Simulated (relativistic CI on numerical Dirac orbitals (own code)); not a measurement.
# Fr XVIII: computed level list

These numbers are calculated, not measured: Dirac-Coulomb-Breit CI, orbitals from a KLI potential per configuration, QED by a radiative potential, unscaled Slater integrals (own radial code, finite nucleus).

CI space (outside the closed core [Kr] 4d10 4f14): 5s2.5p6.5d2, 5s2.5p6.5d.5f, 5s2.5p5.5d3, 5s2.5p6.5d.6s, 5s2.5p6.5f2, 5s2.5p6.5d.5g, 5s.5p6.5d3, 5s2.5p6.5d.6p, 5s2.5p6.6s2, 5s2.5p5.5d2.5f, 5s2.5p6.5f.6s, 5s2.5p6.6s.6p, 5s2.5p6.5d.6d, 5s2.5p6.5f.6p, 5s2.5p6.5g2. Double excitations out of closed p, d and f shells are left out; levels of such configurations are missing from the list, as are those of other unlisted configurations, and high levels can miss mixing partners. These lack a partner that the ground configuration has and come out too high: 5s2.5p5.5d2.5f.

The lowest level is 5s2.5p6.5d2 3F_2, with 78 % of that term; Hund's rules for 5s2.5p6.5d2 give 3F with J = 2, in agreement.

```csv
No.,Configuration,Term,J,E (eV),%,Landé g,jj configuration (%)
1,5s2.5p6.5d2,3F,2,0.000,78,0.746,5d3/2^2 (97)
2,5s2.5p6.5d2,3P,0,4.085,79,,5d3/2^2 (94)
3,5s2.5p6.5d2,3F,3,6.099,99,1.082,5d3/2 5d5/2 (99)
4,5s2.5p6.5d2,3P,2,8.109,48,1.188,5d3/2 5d5/2 (97)
5,5s2.5p6.5d2,1G,4,8.566,54,1.113,5d3/2 5d5/2 (92)
6,5s2.5p6.5d2,3P,1,8.717,99,1.500,5d3/2 5d5/2 (99)
7,5s2.5p6.5d2,3F,4,13.986,54,1.135,5d5/2^2 (92)
8,5s2.5p6.5d2,3P,2,15.241,49,1.229,5d5/2^2 (99)
9,5s2.5p6.5d2,1S,0,20.696,80,,5d5/2^2 (94)
10,5p5.5d3(4F),5F°,2,82.316,28,1.135,5p3/2^3 5d3/2^3 (86)
11,5p5.5d3(4F),5D°,1,82.835,40,0.993,5p3/2^3 5d3/2^3 (80)
12,5p5.5d3(4F),5D°,0,83.840,75,,5p3/2^3 5d3/2^3 (78)
13,5p5.5d3(4F),5F°,3,84.926,27,1.107,5p3/2^3 5d3/2^3 (69)
14,5p5.5d3(4P),5D°,3,86.948,34,1.299,5p3/2^3 5d3/2^2 5d5/2 (70)
15,5p5.5d3(4P),5S°,2,87.552,41,1.710,5p3/2^3 5d3/2^2 5d5/2 (86)
16,5p5.5d3(4F),5F°,4,87.839,39,1.252,5p3/2^3 5d3/2^2 5d5/2 (84)
17,5p5.5d3(2G),3F°,2,88.758,43,1.031,5p3/2^3 5d3/2^2 5d5/2 (91)
18,5p5.5d3(4F),5D°,1,89.309,39,0.895,5p3/2^3 5d3/2^2 5d5/2 (90)
19,5s2.5p6.5d.6s,3D,1,89.375,100,0.497,5d3/2 6s (100)
20,5p5.5d3(4F),5G°,5,89.673,33,1.222,5p3/2^3 5d3/2^2 5d5/2 (80)
21,5s2.5p6.5d.6s,3D,2,89.808,68,1.113,5d3/2 6s (99)
22,5p5.5d3(2H),3G°,3,89.908,43,0.995,5p3/2^3 5d3/2^2 5d5/2 (90)
23,5p5.5d3(2G),3F°,4,90.006,33,1.201,5p3/2^3 5d3/2^2 5d5/2 (87)
24,5p5.5d3(2G),3H°,6,90.763,45,1.170,5p3/2^3 5d3/2^2 5d5/2 (90)
25,5p5.5d3(4P),3P°,0,90.782,53,,5p3/2^3 5d3/2^2 5d5/2 (75)
26,5p5.5d3(4F),3G°,4,91.781,29,1.132,5p3/2^3 5d3/2^2 5d5/2 (82)
27,5p5.5d3(4F),3G°,3,92.217,23,1.191,5p3/2^3 5d3/2^2 5d5/2 (87)
28,5p5.5d3(2P),3S°,1,92.320,34,1.608,5p3/2^3 5d3/2^2 5d5/2 (89)
29,5p5.5d3(4P),3D°,2,92.370,29,1.209,5p3/2^3 5d3/2^2 5d5/2 (86)
30,5p5.5d3(2G),3G°,4,94.089,37,1.163,5p3/2^3 5d3/2 5d5/2^2 (57)
31,5p5.5d3(2G),3G°,5,94.093,37,1.135,5p3/2^3 5d3/2^2 5d5/2 (82)
32,5p5.5d3(2D),3D°,2,94.540,28,1.301,5p3/2^3 5d3/2 5d5/2^2 (86)
33,5p5.5d3(4P),5D°,4,94.793,24,1.240,5p3/2^3 5d3/2 5d5/2^2 (48)
34,5p5.5d3(2H),3G°,3,95.058,56,0.818,5p3/2^3 5d3/2^2 5d5/2 (56)
35,5p5.5d3(4F),5F°,5,95.287,31,1.196,5p3/2^3 5d3/2 5d5/2^2 (73)
36,5p5.5d3(4F),3D°,2,95.877,36,1.222,5p3/2^3 5d3/2^2 5d5/2 (59)
37,5s2.5p6.5d.6s,3D,3,96.199,100,1.333,5d5/2 6s (100)
38,5p5.5d3(4F),5G°,6,96.216,51,1.181,5p3/2^3 5d3/2 5d5/2^2 (82)
39,5p5.5d3(2D),3D°,3,96.733,27,1.190,5p3/2^3 5d3/2 5d5/2^2 (87)
40,5p5.5d3(2G),3F°,2,96.775,26,1.151,5p3/2^3 5d3/2 5d5/2^2 (52)
41,5s2.5p6.5d.6s,1D,2,97.094,68,1.051,5d5/2 6s (99)
42,5p5.5d3(2D),3D°,3,97.178,42,1.263,5p3/2^3 5d3/2 5d5/2^2 (65)
43,5p5.5d3(2D),3P°,1,97.238,67,1.475,5p3/2^3 5d3/2 5d5/2^2 (83)
44,5p5.5d3(2H),3H°,5,97.592,38,1.119,5p3/2^3 5d3/2 5d5/2^2 (88)
45,5p5.5d3(2D),3F°,4,97.851,38,1.122,5p3/2^3 5d3/2 5d5/2^2 (81)
46,5p5.5d3(4F),3F°,2,97.926,20,0.966,5p3/2^3 5d3/2^2 5d5/2 (50)
47,5p5.5d3(2H),3I°,7,98.008,100,1.142,5p3/2^3 5d3/2 5d5/2^2 (100)
48,5p5.5d3(2D),3F°,4,98.252,46,1.141,5p3/2^3 5d3/2 5d5/2^2 (76)
49,5p5.5d3(2D),3D°,3,98.327,41,1.370,5p3/2^3 5d3/2 5d5/2^2 (49)
50,5p5.5d3(2F),3D°,1,99.454,33,0.734,5p3/2^3 5d3/2^2 5d5/2 (59)
51,5p5.5d3(2F),3G°,5,99.531,59,1.142,5p3/2^3 5d3/2 5d5/2^2 (79)
52,5p5.5d3(2F),3F°,3,99.716,48,1.162,5p3/2^3 5d3/2 5d5/2^2 (81)
53,5p5.5d3(2F),3D°,1,100.049,45,0.816,5p3/2^3 5d3/2 5d5/2^2 (82)
54,5p5.5d3(2D),3P°,0,100.205,78,,5p3/2^3 5d3/2 5d5/2^2 (78)
55,5p5.5d3(2F),1G°,4,100.673,38,1.118,5p3/2^3 5d3/2 5d5/2^2 (79)
56,5p5.5d3(2H),3H°,6,100.714,68,1.116,5p3/2^3 5d3/2 5d5/2^2 (98)
57,5p5.5d3(2F),1D°,2,101.356,44,1.016,5p3/2^3 5d3/2 5d5/2^2 (90)
58,5p5.5d3(4P),3D°,1,101.892,52,0.942,5p3/2^3 5d3/2^2 5d5/2 (49)
59,5p5.5d3(2D),3F°,4,102.340,33,1.121,5p3/2^3 5d3/2 5d5/2^2 (58)
60,5p5.5d3(2D),3F°,3,102.973,25,1.124,5p3/2^3 5d3/2 5d5/2^2 (50)
61,5p5.5d3(2G),3H°,6,103.174,54,1.162,5p3/2^3 5d5/2^3 (88)
62,5p5.5d3(2D),1D°,2,103.909,22,1.184,5p3/2^3 5d3/2 5d5/2^2 (63)
63,5p5.5d3(2F),3F°,4,104.236,28,1.032,5d3/2 5f5/2 (44)
64,5p5.5d3(2P),3D°,3,104.239,34,1.183,5p3/2^3 5d5/2^3 (52)
65,5p5.5d3(2G),3G°,5,104.434,43,1.159,5p3/2^3 5d5/2^3 (50)
66,5p5.5d3(2D),3P°,1,104.688,55,1.258,5p3/2^3 5d3/2 5d5/2^2 (79)
67,5p5.5d3(2D),3P°,0,104.802,68,,5p3/2^3 5d5/2^3 (83)
68,5p5.5d3(2F),3D°,2,104.826,30,1.178,5p3/2^3 5d3/2 5d5/2^2 (47)
69,5p5.5d3(2F),3G°,5,105.021,40,1.067,5p3/2^3 5d3/2 5d5/2^2 (61)
70,5p5.5d3(2G),3F°,3,105.049,26,1.064,5p3/2^3 5d3/2 5d5/2^2 (47)
```

Energies count from the lowest computed level; ° marks odd parity. Percentages are summed over parent terms; the parents shown are those of the largest component, closed shells are left out there. Filled j subshells are mostly left out of the jj labels.

The mean weight of the leading LS term, summed over parents, in these 70 levels is 48 %, and that of the leading jj configuration (from the same eigenvectors) 78 %, so jj coupling describes them better and the LS labels are nominal.

At this charge energies of transitions that change n are usually good to better than 1 %, and those within a shell (Δn = 0) to a few per cent. Terms inside the open d or f shell come out 10 to 20 % too wide with unscaled integrals.

LS names give the leading component of a level, which can be under half, so a name can repeat, a term be missing and a line seem to break the LS rules.

Time and hardware: the calculation behind this needed 1.9 s of wall time on one thread of Intel Xeon Platinum 8375C (Ice Lake). The host was shared with other jobs.
